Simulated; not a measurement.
Tuning the range parameter of LC-ωPBE so that −HOMO meets the ionisation energy; basis def2-SVP. System: Al(NCO)3 (AlC3N3O3). The state is a singlet with charge 0. Geometry: PBE0-D4/def2-SVP. The ionised state is a doublet.

Geometry of the singlet:

```xyz
10

Al    0.000    0.000    0.003
N    -0.901    1.266   -0.814
C    -1.518    2.132   -1.373
O    -2.117    2.972   -1.916
N     1.605   -0.435   -0.558
C     2.704   -0.729   -0.948
O     3.769   -1.015   -1.325
N    -0.704   -0.831    1.379
C    -1.185   -1.403    2.320
O    -1.652   -1.957    3.233
```

```
ω (1/bohr)  HOMO (eV)  LUMO (eV)  vertical IE (eV)  HOMO + IE (eV)
       0.1      -8.67      -0.85              9.90            1.23
      0.15      -9.29      -0.37             10.13            0.85
       0.2      -9.82      -0.02             10.40            0.58
       0.3     -10.67       0.43             10.89            0.22
```

Where does the tuning condition hold?

Not within the range that was run.

Run times: 8 timed runs behind this (inputs of 10 atoms) needed 1.8 to 11 s of wall time each (median 5.7 s), on 4 threads of AMD EPYC 7R43. Launch command: `dft run in.yaml --threads 4 --pin off --events-out ev --progress --plain --max-ram 4787MiB`. The hosts were shared, and the program was a development build.
